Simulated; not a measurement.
Kinetic energies: the exact non-interacting value of the Kohn-Sham orbitals and orbital-free approximations, as 100 (|E| - |E exact|)/|E exact|, negative where the magnitude is too small. Species: Be [He] 2s2; Yb+ [Xe] 4f14 6s1; He [He]; Te4+ [Kr] 4d10 5s2; Mn2+ [Ar] 3d5. Calculated with a radial shooting solver on a logarithmic mesh with Libxc functionals: non-relativistic Kohn-Sham, exchange-only PBE, spin-polarised, spherical densities, point nucleus. Every spin shell is full or empty, so the densities are truly spherical. Functionals are evaluated on that one density, not self-consistently.

functional            Be      Yb+       He     Te4+     Mn2+
exact (hartree)  14.5450  13391.0  2.85204  6607.79  1148.90
Thomas-Fermi      -10.26    -4.89   -11.52    -5.24    -6.63
von Weizsacker     -6.47   -62.92    0.00   -58.94   -47.23
TF + vW           +83.27   +32.19   +88.48   +35.83   +46.15
TF + vW/5          +8.45    +2.52    +8.48    +2.98    +3.93
APBEK              +0.11    -0.02    -0.76    +0.12    +0.09
revAPBEK           +0.94    +0.13    +0.12    +0.29    +0.36
Perdew 92          +0.16    -0.76    -0.39    -0.67    -0.75
Thakkar            +0.35    -0.81    -0.38    -0.58    -0.39
Pearson            -4.19    -0.94    -5.18    -0.91    -1.34
PG1               +46.83   +13.02   +50.79   +14.86   +20.33
Ernzerhof          +2.22    -0.55    +2.74    -0.40    -0.30

Timing: 5 timed runs behind this took 0.08 to 0.33 s of wall time each (median 0.16 s), on one thread (processor not recorded).
